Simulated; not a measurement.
Relaxation of H8Si4 (drawn as [SiH][SiH2][SiH2][SiH3]). Method: PBE-D3(BJ)/def2-TZVP, restricted.

Input:
```yaml
crystal:
  periodic: [false, false, false]
  atoms:
    - { symbol: Si, position_ang: [-1.6167, -0.1325, 0.5625] }
    - { symbol: Si, position_ang: [0.182, -0.9893, -0.4433] }
    - { symbol: Si, position_ang: [1.9873, 0.1604, 0.1905] }
    - { symbol: Si, position_ang: [-1.8299, 2.0125, -0.0206] }
    - { symbol: H, position_ang: [-1.4551, -0.2323, 2.0205] }
    - { symbol: H, position_ang: [-2.813, -0.8778, 0.1438] }
    - { symbol: H, position_ang: [0.3359, -2.4, -0.0589] }
    - { symbol: H, position_ang: [0.0218, -0.8858, -1.9011] }
    - { symbol: H, position_ang: [3.1787, -0.3941, -0.469] }
    - { symbol: H, position_ang: [2.1374, 0.0622, 1.6498] }
    - { symbol: H, position_ang: [1.8209, 1.5706, -0.191] }
    - { symbol: H, position_ang: [-1.9493, 2.1061, -1.483] }
basis:
  gaussian: { orbitals: def2-TZVP }
hamiltonian:
  xc: pbe
  dispersion: d3bj
magnetization:
  spin_polarized: false
relax:
  f_tol: 0.004
  max_steps: 150
  escape_saddle: false
```

Output:

```
[...]
the calculation of the forces begins
reference -31624.69110770 eV, -1162.1859622225 hartree; 32, 32 occupied and 164, 164 virtual orbitals, 1360 factors
relax step  38: F+E_penalty+E_count = -31625.05741514 eV  Δ(F+E_penalty+E_count) = -1.629e-1 eV  max|allowed force component| = 8.580e-1 eV/Å  Δτ_max = 0.2000 Å  (28 SCF iters, accepted)
these checks for a lower state are left out or cut short: starts, cluster_reference, orbital_swaps, neighbouring_geometries, increment
integrals: 0.14 GiB planned
1360 factors; their error is unknown
mean field: 0.87 GiB planned
mean field -31624.71930963 eV, -1162.1869986243 hartree, gradient 5.3e-6 eV, S^2 0.000000; 0 other end points of the search recorded, 0 dependent functions left out
the calculation of the forces begins
reference -31624.71936398 eV, -1162.1870006215 hartree; 32, 32 occupied and 164, 164 virtual orbitals, 1360 factors
relax step  39: F+E_penalty+E_count = -31625.08393599 eV  Δ(F+E_penalty+E_count) = -2.652e-2 eV  max|allowed force component| = 7.092e-1 eV/Å  Δτ_max = 0.1903 Å  (28 SCF iters, accepted)
these checks for a lower state are left out or cut short: starts, cluster_reference, orbital_swaps, neighbouring_geometries, increment
integrals: 0.14 GiB planned
1360 factors; their error is unknown
mean field: 0.87 GiB planned
mean field evaluation 288: about -31624.8299 eV, gradient 8.3e-2 eV
mean field -31624.82996318 eV, -1162.1910650673 hartree, gradient 8.9e-6 eV, S^2 0.000000; 0 other end points of the search recorded, 0 dependent functions left out
the calculation of the forces begins
reference -31624.83001758 eV, -1162.1910670664 hartree; 32, 32 occupied and 164, 164 virtual orbitals, 1360 factors
relax step  40: F+E_penalty+E_count = -31625.19463764 eV  Δ(F+E_penalty+E_count) = -1.107e-1 eV  max|allowed force component| = 5.941e-2 eV/Å  Δτ_max = 0.1273 Å  (28 SCF iters, accepted)
these checks for a lower state are left out or cut short: starts, cluster_reference, orbital_swaps, neighbouring_geometries, increment
integrals: 0.14 GiB planned
1360 factors; their error is unknown
mean field: 0.87 GiB planned
mean field -31624.83279349 eV, -1162.1911690792 hartree, gradient 1.2e-5 eV, S^2 0.000000; 0 other end points of the search recorded, 0 dependent functions left out
the calculation of the forces begins
reference -31624.83284794 eV, -1162.1911710801 hartree; 32, 32 occupied and 164, 164 virtual orbitals, 1360 factors
relax step  41: F+E_penalty+E_count = -31625.19643213 eV  Δ(F+E_penalty+E_count) = -1.794e-3 eV  max|allowed force component| = 6.869e-3 eV/Å  Δτ_max = 0.0343 Å  (27 SCF iters, accepted)
these checks for a lower state are left out or cut short: starts, cluster_reference, orbital_swaps, neighbouring_geometries, increment
integrals: 0.14 GiB planned
1360 factors; their error is unknown
mean field: 0.87 GiB planned
mean field -31624.83226352 eV, -1162.1911496030 hartree, gradient 1.2e-5 eV, S^2 0.000000; 0 other end points of the search recorded, 0 dependent functions left out
the calculation of the forces begins
reference -31624.83231797 eV, -1162.1911516042 hartree; 32, 32 occupied and 164, 164 virtual orbitals, 1360 factors
relax step  42: F+E_penalty+E_count = -31625.19556046 eV  Δ(F+E_penalty+E_count) = +8.717e-4 eV  max|allowed force component| = 6.439e-2 eV/Å  Δτ_max = 0.0298 Å  (27 SCF iters, rejected (line search))
these checks for a lower state are left out or cut short: starts, cluster_reference, orbital_swaps, neighbouring_geometries, increment
integrals: 0.14 GiB planned
1360 factors; their error is unknown
mean field: 0.87 GiB planned
mean field -31624.83341085 eV, -1162.1911917668 hartree, gradient 1.8e-5 eV, S^2 0.000000; 0 other end points of the search recorded, 0 dependent functions left out
the calculation of the forces begins
reference -31624.83346530 eV, -1162.1911937677 hartree; 32, 32 occupied and 164, 164 virtual orbitals, 1360 factors
relax step  43: F+E_penalty+E_count = -31625.19678983 eV  Δ(F+E_penalty+E_count) = -3.577e-4 eV  max|allowed force component| = 6.581e-3 eV/Å  Δτ_max = 0.0149 Å  (27 SCF iters, accepted)
these checks for a lower state are left out or cut short: starts, cluster_reference, orbital_swaps, neighbouring_geometries, increment
integrals: 0.14 GiB planned
1360 factors; their error is unknown
mean field: 0.87 GiB planned
mean field evaluation 320: about -31624.8339 eV, gradient 1.8e-5 eV
mean field -31624.83387721 eV, -1162.1912089051 hartree, gradient 1.8e-5 eV, S^2 0.000000; 0 other end points of the search recorded, 0 dependent functions left out
the calculation of the forces begins
reference -31624.83393167 eV, -1162.1912109065 hartree; 32, 32 occupied and 164, 164 virtual orbitals, 1360 factors
relax step  44: F+E_penalty+E_count = -31625.19696876 eV  Δ(F+E_penalty+E_count) = -1.789e-4 eV  max|allowed force component| = 1.177e-2 eV/Å  Δτ_max = 0.0177 Å  (27 SCF iters, accepted)
these checks for a lower state are left out or cut short: starts, cluster_reference, orbital_swaps, neighbouring_geometries, increment
integrals: 0.14 GiB planned
1360 factors; their error is unknown
mean field: 0.87 GiB planned
mean field -31624.83433758 eV, -1162.1912258234 hartree, gradient 1.8e-5 eV, S^2 0.000000; 0 other end points of the search recorded, 0 dependent functions left out
the calculation of the forces begins
reference -31624.83439204 eV, -1162.1912278249 hartree; 32, 32 occupied and 164, 164 virtual orbitals, 1360 factors
relax step  45: F+E_penalty+E_count = -31625.19710983 eV  Δ(F+E_penalty+E_count) = -1.411e-4 eV  max|allowed force component| = 4.414e-3 eV/Å  Δτ_max = 0.0143 Å  (26 SCF iters, accepted)
these checks for a lower state are left out or cut short: starts, cluster_reference, orbital_swaps, neighbouring_geometries, increment
integrals: 0.14 GiB planned
1360 factors; their error is unknown
mean field: 0.87 GiB planned
mean field -31624.83437735 eV, -1162.1912272850 hartree, gradient 7.4e-6 eV, S^2 0.000000; 0 other end points of the search recorded, 0 dependent functions left out
the calculation of the forces begins
reference -31624.83443183 eV, -1162.1912292872 hartree; 32, 32 occupied and 164, 164 virtual orbitals, 1360 factors
relax step  46: F+E_penalty+E_count = -31625.19710252 eV  Δ(F+E_penalty+E_count) = +7.310e-6 eV  max|allowed force component| = 4.938e-3 eV/Å  Δτ_max = 0.0037 Å  (23 SCF iters, rejected (line search))
these checks for a lower state are left out or cut short: starts, cluster_reference, orbital_swaps, neighbouring_geometries, increment
integrals: 0.14 GiB planned
1360 factors; their error is unknown
mean field: 0.87 GiB planned
mean field -31624.83435752 eV, -1162.1912265561 hartree, gradient 6.9e-5 eV, S^2 0.000000; 0 other end points of the search recorded, 0 dependent functions left out
the calculation of the forces begins
reference -31624.83441199 eV, -1162.1912285579 hartree; 32, 32 occupied and 164, 164 virtual orbitals, 1360 factors
relax step  47: F+E_penalty+E_count = -31625.19711579 eV  Δ(F+E_penalty+E_count) = -5.969e-6 eV  max|allowed force component| = 1.299e-4 eV/Å  Δτ_max = 0.0015 Å  (20 SCF iters, accepted)
integrals: 0.14 GiB planned
1360 factors; their error is unknown
mean field: 0.87 GiB planned
mean field evaluation 352: about -31624.8344 eV, gradient 1.8e-4 eV
mean field -31624.83435752 eV, -1162.1912265561 hartree, gradient 6.9e-5 eV, S^2 0.000000; 1 other end points of the search recorded, 0 dependent functions left out
the calculation of the forces begins
reference -31624.83441199 eV, -1162.1912285579 hartree; 32, 32 occupied and 164, 164 virtual orbitals, 1360 factors
Total energy: -31625.19717026 eV, -1162.2045596787 hartree
Atom 0 at    -1.547671    -0.169493     0.525474 Å, force    -0.000039    -0.000020    -0.000024 eV/Å
Atom 1 at     0.070654    -1.576517    -0.458024 Å, force     0.000017     0.000065     0.000033 eV/Å
Atom 2 at     1.638794     0.114319     0.039969 Å, force    -0.000044     0.000078    -0.000023 eV/Å
Atom 3 at    -0.161662     1.631750    -0.107342 Å, force     0.000001    -0.000130    -0.000002 eV/Å
Atom 4 at    -1.501791    -0.329201     2.015614 Å, force    -0.000051     0.000094    -0.000006 eV/Å
Atom 5 at    -2.972803    -0.222830     0.069618 Å, force    -0.000032    -0.000017    -0.000076 eV/Å
Atom 6 at     0.272657    -2.969025     0.053600 Å, force    -0.000012    -0.000069     0.000050 eV/Å
Atom 7 at    -0.150951    -1.624519    -1.940161 Å, force     0.000085    -0.000033     0.000049 eV/Å
Atom 8 at     2.852508     0.295981    -0.817674 Å, force    -0.000068    -0.000017    -0.000125 eV/Å
Atom 9 at     2.063328    -0.011507     1.472475 Å, force     0.000089     0.000006     0.000003 eV/Å
Atom 10 at    -0.152095     2.896131     0.694473 Å, force     0.000031    -0.000061     0.000114 eV/Å
Atom 11 at    -0.410966     1.964912    -1.547823 Å, force     0.000022     0.000106     0.000006 eV/Å
Dipole moment:     0.000034     0.000009     0.000005 e Å
```

Vibrations at the relaxed geometry, end of the output:

```
Atom 4 at    -1.501791    -0.329201     2.015614 Å, force    -0.000146     0.000106    -0.000001 eV/Å
Atom 5 at    -2.972803    -0.222830     0.069618 Å, force    -0.000054    -0.000018    -0.000082 eV/Å
Atom 6 at     0.272657    -2.969025     0.053600 Å, force     0.000008    -0.000071     0.000064 eV/Å
Atom 7 at    -0.150951    -1.624519    -1.940161 Å, force     0.000088    -0.000212     0.000070 eV/Å
Atom 8 at     2.852508     0.295981    -0.817674 Å, force    -0.000026    -0.000014    -0.000110 eV/Å
Atom 9 at     2.063328    -0.011507     1.472475 Å, force     0.000237    -0.000011    -0.000038 eV/Å
Atom 10 at    -0.152095     2.896131     0.694473 Å, force     0.000036    -0.000066     0.000129 eV/Å
Atom 11 at    -0.410966     1.964912    -1.547823 Å, force     0.000071     0.000208     0.000018 eV/Å
Dipole moment:     0.000034     0.000006    -0.000001 e Å
Vibrations: 88.62 171.71 272.94 272.94 373.55 390.16 408.32 408.33 423.07 428.51 511.13 517.97 575.68 627.78 627.78 673.44 673.45 693.77 870.09 870.09 880.72 900.19 2135.57 2135.58 2137.66 2140.76 2153.33 2156.18 2156.19 2161.69 cm⁻¹, zero-point energy 1.787679 eV
```

Outcome: it rearranges (lost Si3–H11; formed Si3–Si4, Si4–H11), SMILES [SiH2]1[SiH2][SiH2][SiH2]1; minimum. On the way the run lingered on a plateau 29.2 kcal/mol above its end. Bonds are judged by distance (1.2 times the sum of covalent radii, 1.32 for bridging hydrogen, 1.5 where pieces are held stiffly; atoms across a flat four-ring of two O, N, S or halogen bridges, and doubly bridged s-block atoms, are not joined). Atom labels in these lines count from 1, the log counts from 0.
